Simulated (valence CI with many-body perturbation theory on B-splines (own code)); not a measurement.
# Valence orbitals of Fr LXVI

Computed by valence CI with perturbative core correlation (CI+MBPT): four valence electrons over a frozen Dirac-Fock core [Ar], a basis of 9 s, 9 p, 10 d, 8 f, 5 g, 3 h, 1 i functions for each j, with the one-electron correlation potential Σ1, the two-electron term Σ2, the three-electron term Σ3, Breit, model QED; selected CI, second order for the rest (own B-spline code, finite nucleus).

No measured spectrum was set against this ion. As an estimate, large intervals hold to a few tenths of a per cent, small ones and those within an open d or f shell to about a per cent. The list stops below the first excitations out of the core. Only levels of the ground parity were solved; by the run's estimate the other parity begins above the list, which can be wrong where configurations are misplaced.

These are the spectroscopic orbitals of the CI (the correlating ones are not listed), shaped by the core and the other valence electrons. h is the expectation value of the core's Dirac-Fock operator, without the valence repulsion; Σ1 is computed up to l = 3 at one energy for each symmetry, that of its lowest orbital but kept below the first core excitation, so for empty shells it is not the orbital's own correlation shift; Breit and QED include the response of the core.

| Orbital | h (hartree) | Σ1 (cm⁻¹) | Breit (cm⁻¹) | QED (cm⁻¹) | ⟨r⟩ (bohr) |
| --- | --- | --- | --- | --- | --- |
| 4s1/2 | -180.34 | -9039 | 31247 | 24768 | 0.2947 |
| 5s1/2 | -110.9 | -3474 | 14959 | 12184 | 0.4790 |
| 6s1/2 | -75.039 | -1745 | 8151 | 6810 | 0.7097 |
| 4p1/2 | -176.22 | -11653 | 49878 | 2562 | 0.2878 |
| 5p1/2 | -108.85 | -4223 | 24375 | 1292 | 0.4745 |
| 6p1/2 | -73.882 | -2087 | 13346 | 731 | 0.7075 |
| 4p3/2 | -165.41 | -10265 | 26396 | 4118 | 0.3083 |
| 5p3/2 | -103.55 | -3967 | 13188 | 2091 | 0.4999 |
| 6p3/2 | -70.899 | -2005 | 8315 | 1192 | 0.7380 |
| 3d3/2 | -294.95 | -22781 | 60048 | -3557 | 0.1351 |
| 4d3/2 | -160.02 | -11788 | 23216 | -971 | 0.2880 |
| 5d3/2 | -100.94 | -4563 | 11361 | -425 | 0.4846 |
| 3d5/2 | -288.78 | -19463 | 32594 | -324 | 0.1395 |
| 4d5/2 | -157.62 | -10822 | 12572 | 200 | 0.2934 |
| 5d5/2 | -99.733 | -4108 | 6115 | 151 | 0.4912 |
| 4f5/2 | -152.9 | -29956 | 4260 | -902 | 0.2581 |
| 5f5/2 | -97.539 | -11483 | 1859 | -422 | 0.4592 |
| 4f7/2 | -151.97 | -21700 | 787 | -349 | 0.2606 |
| 5f7/2 | -97.048 | -8384 | 484 | -141 | 0.4623 |
| 5g7/2 | -95.756 |  | 411 | -142 | 0.4108 |
| 5g9/2 | -95.511 |  | -16.8 | 0.9 | 0.4124 |

Among the shells of the start configuration 3d4, Σ1 is largest in size for 3d3/2, where it is 0.035 % of h.

Lowest root of each symmetry, sizes in configuration state functions:

| J | Parity | Roots | Reference | Variational | Second order | Change by selected CI (cm⁻¹) | Change by second order (cm⁻¹) |
| --- | --- | --- | --- | --- | --- | --- | --- |
| 0 | even | 3 | 19 | 6530 | 13797 | -15110 | -1 |
| 1 | even | 2 | 43 | 14966 | 7237 | -12623 | -3 |
| 2 | even | 3 | 61 | 22372 | 10557 | -14903 | -5 |
| 3 | even | 3 | 57 | 22851 | 14804 | -15084 | -10 |
| 4 | even | 3 | 48 | 23167 | 14452 | -14016 | -10 |
| 5 | even | 1 | 29 | 18494 | 14461 | -12343 | -12 |
| 6 | even | 1 | 15 | 15723 | 10669 | -12578 | -9 |

Cost: the calculation behind this took 67 s on one thread of Arm Neoverse V2. The host was shared with other jobs.
